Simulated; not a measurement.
`BBC` + `OC[SiH2]Cl` → `BOC[SiH2]Cl` + `BC`  (cleavage of the B–B bond)

Isolated molecules relaxed with PBE0-D4/def2-TZVP; ΔE leaves out vibrations. CCSD(T)/CBS is the MP2 limit (def2-TZVPP, def2-QZVPP) plus CCSD(T) − MP2 in def2-TZVPP, frozen cores. This one scheme is used for every species. DFT in def2-TZVPP. B3LYP here is the variant with VWN-RPA as its local correlation; programs differ in this. Each species was taken in one conformer, which may not be the lowest.

```json
{"level": "B3LYP-D4", "ΔE (kcal/mol)": "-37.0", "difference from CCSD(T)/CBS": "0.2"}
{"level": "r2SCAN", "ΔE (kcal/mol)": "-35.0", "difference from CCSD(T)/CBS": "2.2"}
{"level": "PBE0", "ΔE (kcal/mol)": "-34.2", "difference from CCSD(T)/CBS": "3.0"}
{"level": "B3LYP", "ΔE (kcal/mol)": "-36.9", "difference from CCSD(T)/CBS": "0.3"}
{"level": "HF/def2-TZVPP", "ΔE (kcal/mol)": "-39.5", "difference from CCSD(T)/CBS": "-2.3"}
{"level": "SCS-MP2/def2-TZVPP", "ΔE (kcal/mol)": "-39.6", "difference from CCSD(T)/CBS": "-2.4"}
{"level": "CCSD(T)/def2-TZVPP", "ΔE (kcal/mol)": "-38.0", "difference from CCSD(T)/CBS": "-0.8"}
{"level": "MP2/def2-QZVPP", "ΔE (kcal/mol)": "-38.9", "difference from CCSD(T)/CBS": "-1.7"}
{"level": "HF/CBS(def2)", "ΔE (kcal/mol)": "-39.6", "difference from CCSD(T)/CBS": "-2.4"}
{"level": "CCSD/CBS(def2)", "ΔE (kcal/mol)": "-36.9", "difference from CCSD(T)/CBS": "0.3"}
{"level": "CCSD(T)/CBS", "ΔE (kcal/mol)": "-37.2", "difference from CCSD(T)/CBS": "0"}
```

Largest T1 diagnostic among the species: 0.013.

From PBE to PBE0 (25 % exact exchange), in def2-TZVPP and without D4, ΔE moves by −0.9 kcal/mol.

CCSD(T)/CBS has its own doubt, a few kJ/mol and more with outer-core shells, so smaller differences from it don't rank the levels.

Wall times of runs on species here (7 to 11 atoms): PBE0-D4/def2-TZVPP single point (4 runs), 1.3 to 4 s each on 2 to 4 threads; CCSD(T)/def2-QZVPP single point, 6.5 s on one NVIDIA H100 GPU, with 2 threads; PBE0-D4/def2-TZVP relaxation (4 runs), 12 to 38 s each on 2 to 4 threads; CCSD(T)/def2-TZVPP single point (4 runs), 7 s to 2.1 min each on 2 to 4 threads. They ran on Arm Neoverse V1 or Arm Neoverse V2 (where recorded). Some hosts and some GPUs were shared, so the times are rough. The program was a development build.
